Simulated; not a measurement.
Species: Bh VIII. Configuration: [Rn] 5f12 7s2 (not the ground configuration).

Calculated with a radial shooting solver on a logarithmic mesh with Libxc functionals: Dirac Kohn-Sham, LDA (Slater exchange, VWN5 correlation), spin-unpolarised, spherical densities, finite nucleus; open shells fill j = l - 1/2 first; Fermi nuclear charge, rms radius 5.97 fm (estimated from 0.836 A^(1/3) + 0.57 fm).

Energy parts (eV):
total: -1136311.56
kinetic: 1545600.13
electron-nucleus: -3066022.24
Hartree: 400874.13
exchange-correlation: -16763.58

Orbitals (lengths in bohr, moments of r in powers of bohr; r(90%) holds 90 % of the orbital's charge):
1s1/2: occ. 2; eigenvalue (eV) -169237.6; <r^2> 0.0001655; r(90%) 0.0202; small-component weight 1.83e-01
2s1/2: occ. 2; eigenvalue (eV) -33722.59; <r^2> 0.002369; r(90%) 0.0707; small-component weight 4.46e-02
2p1/2: occ. 2; eigenvalue (eV) -32791.86; <r^2> 0.001556; r(90%) 0.0600; small-component weight 4.51e-02
2p3/2: occ. 4; eigenvalue (eV) -24410.81; <r^2> 0.002705; r(90%) 0.0767; small-component weight 3.52e-02
3s1/2: occ. 2; eigenvalue (eV) -8992.947; <r^2> 0.01553; r(90%) 0.172; small-component weight 1.56e-02
3p1/2: occ. 2; eigenvalue (eV) -8543.754; <r^2> 0.01365; r(90%) 0.164; small-component weight 1.57e-02
3p3/2: occ. 4; eigenvalue (eV) -6538.949; <r^2> 0.01962; r(90%) 0.195; small-component weight 1.27e-02
3d3/2: occ. 4; eigenvalue (eV) -5830.812; <r^2> 0.01444; r(90%) 0.173; small-component weight 1.26e-02
3d5/2: occ. 6; eigenvalue (eV) -5468.617; <r^2> 0.01597; r(90%) 0.181; small-component weight 1.20e-02
4s1/2: occ. 2; eigenvalue (eV) -2573.811; <r^2> 0.07013; r(90%) 0.357; small-component weight 6.00e-03
4p1/2: occ. 2; eigenvalue (eV) -2357.842; <r^2> 0.06839; r(90%) 0.355; small-component weight 5.93e-03
4p3/2: occ. 4; eigenvalue (eV) -1796.963; <r^2> 0.09304; r(90%) 0.413; small-component weight 4.78e-03
4d3/2: occ. 4; eigenvalue (eV) -1457.855; <r^2> 0.08909; r(90%) 0.411; small-component weight 4.56e-03
4d5/2: occ. 6; eigenvalue (eV) -1362.970; <r^2> 0.09628; r(90%) 0.426; small-component weight 4.31e-03
4f5/2: occ. 6; eigenvalue (eV) -916.3941; <r^2> 0.08401; r(90%) 0.412; small-component weight 3.97e-03
4f7/2: occ. 8; eigenvalue (eV) -889.0181; <r^2> 0.08722; r(90%) 0.419; small-component weight 3.87e-03
5s1/2: occ. 2; eigenvalue (eV) -713.9406; <r^2> 0.2758; r(90%) 0.699; small-component weight 2.21e-03
5p1/2: occ. 2; eigenvalue (eV) -619.9572; <r^2> 0.2886; r(90%) 0.719; small-component weight 2.11e-03
5p3/2: occ. 4; eigenvalue (eV) -464.0411; <r^2> 0.3905; r(90%) 0.836; small-component weight 1.66e-03
5d3/2: occ. 4; eigenvalue (eV) -326.2698; <r^2> 0.4498; r(90%) 0.909; small-component weight 1.43e-03
5d5/2: occ. 6; eigenvalue (eV) -303.4575; <r^2> 0.4873; r(90%) 0.947; small-component weight 1.33e-03
5f5/2: occ. 6; eigenvalue (eV) -143.7695; <r^2> 0.7162; r(90%) 1.19; small-component weight 9.18e-04
5f7/2: occ. 6; eigenvalue (eV) -139.3179; <r^2> 0.7477; r(90%) 1.21; small-component weight 8.83e-04
6s1/2: occ. 2; eigenvalue (eV) -198.2432; <r^2> 1.160; r(90%) 1.43; small-component weight 6.40e-04
6p1/2: occ. 2; eigenvalue (eV) -165.4273; <r^2> 1.327; r(90%) 1.54; small-component weight 5.62e-04
6p3/2: occ. 4; eigenvalue (eV) -132.5263; <r^2> 1.828; r(90%) 1.81; small-component weight 4.17e-04
7s1/2: occ. 2; eigenvalue (eV) -79.8009; <r^2> 4.604; r(90%) 2.83; small-component weight 1.91e-04

The highest occupied level is 7s1/2 at -79.801 eV. Summed over all electrons, <r^2> = 40.78 bohr^2, which gives a Langevin (diamagnetic) susceptibility term of -32.3 x 10^-6 cm^3/mol. The electron density at the nucleus is 2.234e+07 e/bohr^3. The density falls to 0.001 e/bohr^3 at r = 3.35 bohr.

Run time: the run behind this needed 0.25 s (wall time) on one thread of Arm Neoverse N1. The host was shared with other jobs, which can slow a run.
